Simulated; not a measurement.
A set of 12 reactions (ligand exchange), with CCSD(T)/CBS values in kJ/mol:

| reaction | ΔE |
| --- | --- |
| `[GeH3][SiH2][GeH2][SiH2][GeH2][GeH3]` + H₂S → `[SH][GeH3]` + `[SiH3][GeH2][SiH2][GeH2][GeH3]` | -14.3 |
| `BCSBO` + `OCO` → `OBOCO` + `BCS` | -22.4 |
| `O[Si](O)(O)[O][AlH2]` + `[OH][GaH2]` → `O[Si](O)(O)[O][GaH2]` + `[OH][AlH2]` | -5.7 |
| `CB(O)F` + `O[SiH3]` → `CB(F)O[SiH3]` + H₂O | -3.1 |
| `N[SiH2]BF` + `N[SiH](O)S` → `N[SiH2]S[SiH](N)O` + `BF` | -123.1 |
| `C[O][GeH2][OH]` + NH₃ → `[NH2][GeH2][OH]` + CH₃OH | 28.7 |
| `O[SiH2]/C=C/[SiH3]` + `N[Si](N)(O)O` → `N[Si](N)(O)O[SiH3]` + `C=C[SiH2]O` | -106.8 |
| `[SiH3]CSCS` + `N=CO` → `O/C=N/[SiH3]` + `CSCS` | -59.2 |
| `C[N]([SiH2]Cl)[GeH2][Cl]` + `CN[SiH2]O` → `CN([SiH2]O)[SiH2]Cl` + `C[NH][GeH2][Cl]` | 3.3 |
| `O[SiH2]/C=C/[SiH3]` + `C[SiH2]O` → `C[SiH2]O[SiH3]` + `C=C[SiH2]O` | -106.9 |
| `BC[O][AlH][Cl]` + `OBS` → `SB[O][AlH][Cl]` + `BCO` | -7.1 |
| `[GeH3][SiH2][GeH3]` + `CCN[SiH2]Cl` → `CC[N]([GeH3])[SiH2]Cl` + `[SiH3][GeH3]` | 12.9 |

Calculated with an electronic-structure code (gas phase, PBE0-D4/def2-TZVP geometries, no zero-point term in ΔE). CBS: MP2 limit from def2 TZ/QZ plus the TZ coupled-cluster correction, frozen cores. This one scheme is used for every species. Double bonds are as drawn, so ΔE can hold a change between cis and trans. Functionals use def2-TZVPP. B3LYP here is the variant with VWN-RPA as its local correlation; programs differ in this. For Ga, Ge outer-core shells are correlated without core-valence functions, which leaves a few kJ/mol of doubt a bond. Scalar relativity is left out up to krypton. One conformer a species, not always the lowest. Close contacts that the SMILES don't draw, and that count in the energies: S···B 2.14 Å in `BCSBO`; Ga···O 2.20 Å in `O[Si](O)(O)[O][GaH2]`; O···B 1.68 Å in `BCO`.

Q: Give the mean, mean absolute and largest difference (level minus CCSD(T)/CBS, kJ/mol) for: PBE-D4, r2SCAN-D4, ωB97X-V, ωB97M-V, B2PLYP, r2SCAN, PBE0, B3LYP, HF/def2-TZVPP, SCS-MP2/def2-TZVPP, CCSD/def2-TZVPP, HF/def2-QZVPP, MP2/def2-QZVPP, SCS-MP2/def2-QZVPP. (Estimate.)

A: Computed: 
```csv
level,mean,mean absolute,largest
PBE-D4,6.8,7.5,20.2
r2SCAN-D4,1.5,3.9,10.3
ωB97X-V,0.1,2.9,-7.7
ωB97M-V,-0.2,1.9,4.8
B2PLYP,-0.6,4.7,-9.8
r2SCAN,1.6,4.5,12.1
PBE0,4.4,6.4,19.0
B3LYP,1.0,7.8,-15.9
HF/def2-TZVPP,-7.0,16.5,-55.1
SCS-MP2/def2-TZVPP,-3.1,4.3,-10.2
CCSD/def2-TZVPP,-1.0,3.3,-12.3
HF/def2-QZVPP,-7.5,17.4,-56.5
MP2/def2-QZVPP,-1.8,3.8,-12.8
SCS-MP2/def2-QZVPP,-3.1,4.2,-9.0
```

The largest T1 diagnostic in the set is 0.015, for `[OH][GaH2]` (customary mark 0.02).

CCSD(T)/CBS is a level of theory with its own doubt, and the functionals carry their triple-zeta basis error, so these figures describe this set and don't rank the functionals.

Wall-clock times of runs on species here (3 to 20 atoms): PBE-D4/def2-TZVPP single point (46 runs), 0.2 to 39 s each on 2 to 6 threads, plus one NVIDIA H100 GPU for 8 of the runs; wB97X-V/def2-TZVPP single point (46 runs), 0.45 to 18 s each on 2 to 6 threads, plus one NVIDIA H100 GPU for 8 of the runs; MP2/def2-QZVPP single point (35 runs), 3.7 to 64 s each on 2 to 6 threads, plus one NVIDIA H100 GPU for 8 of the runs; PBE0-D4/def2-TZVP vibrational analysis (36 runs), 0.8 s to 6.1 min each on 2 to 4 threads, plus one NVIDIA H100 GPU for 2 of the runs. They ran on various AMD EPYC, Arm Neoverse and Intel Xeon processors (where recorded). Some hosts and some GPUs were shared with other jobs. The program was a development build.
